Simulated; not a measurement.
All-electron atom: Es9+ in [Rn] 5f4.

All-electron calculation, non-relativistic Kohn-Sham, TPSS, spin-polarised, spherical densities, point nucleus; open shells are filled with parallel spins first (spin-orbit coupling, left out, can overturn this in heavy ions); meta-GGA in the generalised Kohn-Sham scheme; relativity is left out, which matters for an element this heavy. Program: a radial shooting solver on a logarithmic mesh with Libxc functionals.

Energy parts (hartree):
total: -30525.5085
kinetic: 30520.1366
electron-nucleus: -71902.8037
Hartree: 11341.0148
exchange-correlation: -483.8562

Orbitals (lengths in bohr, moments of r in powers of bohr):
| orbital | occ. | eigenvalue (hartree) | <r> |
|---|---|---|---|
| 1s up | 1 | -4307.235 | 0.01526 |
| 1s down | 1 | -4307.235 | 0.01526 |
| 2s up | 1 | -763.0952 | 0.06371 |
| 2s down | 1 | -763.0936 | 0.06371 |
| 2p up | 3 | -740.1467 | 0.05369 |
| 2p down | 3 | -740.1458 | 0.05369 |
| 3s up | 1 | -201.4850 | 0.1577 |
| 3s down | 1 | -201.4472 | 0.1577 |
| 3p up | 3 | -190.1153 | 0.1493 |
| 3p down | 3 | -190.0808 | 0.1493 |
| 3d up | 5 | -168.9451 | 0.1290 |
| 3d down | 5 | -168.9198 | 0.1290 |
| 4s up | 1 | -57.17737 | 0.3317 |
| 4s down | 1 | -57.16872 | 0.3317 |
| 4p up | 3 | -51.78468 | 0.3300 |
| 4p down | 3 | -51.77382 | 0.3299 |
| 4d up | 5 | -41.72271 | 0.3235 |
| 4d down | 5 | -41.70618 | 0.3235 |
| 4f up | 7 | -27.71154 | 0.3050 |
| 4f down | 7 | -27.68083 | 0.3050 |
| 5s up | 1 | -17.02534 | 0.6642 |
| 5s down | 1 | -16.90722 | 0.6632 |
| 5p up | 3 | -14.80808 | 0.6851 |
| 5p down | 3 | -14.68388 | 0.6842 |
| 5d up | 5 | -10.85086 | 0.7367 |
| 5d down | 5 | -10.71694 | 0.7361 |
| 5f up | 4 | -6.00326 | 0.8761 |
| 5f down | 0 | -5.86819 | 0.8806 |
| 6s up | 1 | -6.10466 | 1.320 |
| 6s down | 1 | -6.04218 | 1.330 |
| 6p up | 3 | -5.31848 | 1.403 |
| 6p down | 3 | -5.26690 | 1.414 |

The highest occupied level is 6p down at -143.32 eV. The configuration is held as typed, so some empty levels lie below it. The spin density at the nucleus is -0.259 e/bohr^3 (1s 0.005, 2s -0.339, 3s -1.443, 4s 0.310, 5s -3.454, 6s 4.662).

The run behind this took 0.25 s of wall time on one thread (processor not recorded).
